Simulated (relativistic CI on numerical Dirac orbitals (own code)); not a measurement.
## Sensitivity of the levels of Fr⁵¹⁺ to α and to the nuclear radius

Calculated at this level of theory: Dirac-Coulomb-Breit CI, separate exchange-only KLI orbitals for each configuration, derivatives by finite differences, unscaled Slater integrals, QED left out (own radial code, finite nucleus).

CI space (outside the closed core [Ar] 3d10): 4s2.4p6, 4s2.4p5.4d, 4s2.4p5.4f, 4s.4p6.4d, 4s.4p6.4f, 4p6.4d2, 4p5.4d3, 4p5.4d2.4f. Double excitations out of closed p, d and f shells are left out; levels of such configurations are missing from the list, as are those of other unlisted configurations, and high levels can miss mixing partners.

With x = (α/α₀)² − 1 an excitation energy changes as ω = ω₀ + qx; K = 2q/ω₀ is the relative enhancement. Terms are leading LS components, so labels can repeat. The field-shift factor is F = δν/δ⟨r²⟩ for the transition from the lowest level.

Lowest level 4s2.4p6 1S_0.

```
           Level  ω₀ (cm⁻¹)   q (cm⁻¹)      K  F (GHz/fm²)
4s2.4p5.4d 3P°_0    1578269      96670  0.123         31.2
4s2.4p5.4d 3P°_1    1634052     111100  0.136         32.5
4s2.4p5.4d 3F°_3    1656318      98280  0.119         28.8
4s2.4p5.4d 3D°_2    1671837      99310  0.119         31.2
4s2.4p5.4d 3F°_4    1987661     478500  0.482         47.5
4s2.4p5.4d 1D°_2    2014240     479900  0.477         51.5
4s2.4p5.4d 3D°_3    2069654     478600  0.463           53
4s2.4p5.4d 1P°_1    2247938     510200  0.454           38
4s2.4p5.4d 3F°_2    3421401  2.468e+06   1.44         -775
4s2.4p5.4d 1P°_1    3629967  2.443e+06   1.35         -754
4s2.4p5.4d 3P°_2    3798766  2.851e+06    1.5         -749
4s2.4p5.4d 3F°_3    3824939  2.852e+06   1.49         -754
 4s2.4p5.4f 3D_1    3921755     569200   0.29         -199
 4s2.4p5.4f 3D_2    3982152     557200   0.28        -83.1
 4s2.4p5.4f 3G_4    4000745     488300  0.244          108
 4s2.4p5.4f 3F_3    4033375     496700  0.246         93.6
 4s2.4p5.4f 3G_5    4082053     587100  0.288          115
 4s2.4p5.4f 1F_3    4108061     613100  0.298         35.9
 4s2.4p5.4f 3F_4    4152575     589900  0.284          115
 4s2.4p5.4f 1D_2    4165823     592200  0.284         70.5
  4s.4p6.4d 3D_1    4712565  2.659e+06   1.13        -7930
  4s.4p6.4d 3D_2    4735886  2.697e+06   1.14        -8020
  4s.4p6.4d 3D_3    5051586  3.089e+06   1.22        -8000
```

At this charge energies of transitions that change n are usually good to better than 1 %, and those within a shell (Δn = 0) to a few per cent.
